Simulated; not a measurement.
Values are calculated unless marked as measured or tabulated.
As2+, 31 electrons, occupied as [Ar] 3d10 4s2 4p1 (the NIST ground configuration).

Code: a radial shooting solver on a logarithmic mesh with Libxc functionals. Model: scalar-relativistic Kohn-Sham, exchange-only B88, spin-polarised, spherical densities, point nucleus; open shells are filled with parallel spins first.

Energy parts (hartree):
part                   energy
total             -2258.71681
kinetic            2303.66324
electron-nucleus  -5423.07690
Hartree             942.62987
exchange            -81.93302

Orbitals (lengths in bohr, moments of r in powers of bohr):
orbital,occ.,eigenvalue (hartree),<r^4>,<1/r>,<r>,<r^2>
1s up,1,-431.5474,0.00001998,33.47,0.04550,0.002786
1s down,1,-431.5454,0.00001998,33.47,0.04550,0.002786
2s up,1,-55.38933,0.004070,7.368,0.2028,0.04849
2s down,1,-55.38863,0.004070,7.368,0.2028,0.04849
2p up,3,-48.67100,0.002971,7.222,0.1772,0.03845
2p down,3,-48.66940,0.002971,7.222,0.1772,0.03845
3s up,1,-7.72239,0.2738,2.385,0.5984,0.4128
3s down,1,-7.71983,0.2733,2.385,0.5983,0.4126
3p up,3,-5.64521,0.3462,2.232,0.6173,0.4480
3p down,3,-5.64211,0.3446,2.233,0.6170,0.4473
3d up,5,-2.22940,0.7813,1.909,0.6775,0.5799
3d down,5,-2.22389,0.7574,1.913,0.6747,0.5737
4s up,1,-1.21764,21.87,0.7236,1.816,3.750
4s down,1,-1.16737,21.79,0.7295,1.809,3.726
4p up,1,-0.82508,45.51,0.6013,2.156,5.324
4p down,0,-0.77212,47.67,0.6013,2.167,5.401

The highest occupied level is 4p up at -22.451 eV. For comparison, the ionisation energy in NIST's Atomic Spectra Database is 28.35 eV (measured). In exact Kohn-Sham theory the highest level is minus the ionisation energy, but local and semilocal functionals leave it too shallow, through self-interaction and a potential that decays too fast; potentials with the right tail come closer.

Cost: the run behind this took 0.17 s of wall time on one thread of Arm Neoverse V2. The host was shared with other jobs.
